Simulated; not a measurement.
System: COs (charge 0, triplet). The spin state was set by rule; other spins were not relaxed. SMILES: [Os][C]

Atoms: Os1, C2. Bonds: Os1-C2.

Optimised bond lengths (Å) and angles (degrees) at several levels: HF/def2-TZVP with the program; SVWN5/def2-TZVP with the program; PBE/def2-TZVP with the program; B3LYP-D3(BJ)/def2-TZVP with the program; PBE0/def2-TZVP with the program. All runs are spin-unrestricted. The HF solution is heavily spin-contaminated (⟨S²⟩ = 4.01, against 2 for a pure triplet and 2.01 to 2.04 for the four functionals), so its bond length is that of a broken-symmetry state, not of a clean triplet.

```json
[
 {"coordinate": "Os1-C2", "HF/def2-TZVP": "1.899", "SVWN5/def2-TZVP": "1.656", "PBE/def2-TZVP": "1.672", "B3LYP-D3(BJ)/def2-TZVP": "(withheld)", "PBE0/def2-TZVP": "1.653"}
]
```

Q: What belongs in the gaps?

A: 
- Os1-C2, B3LYP-D3(BJ)/def2-TZVP: 1.663
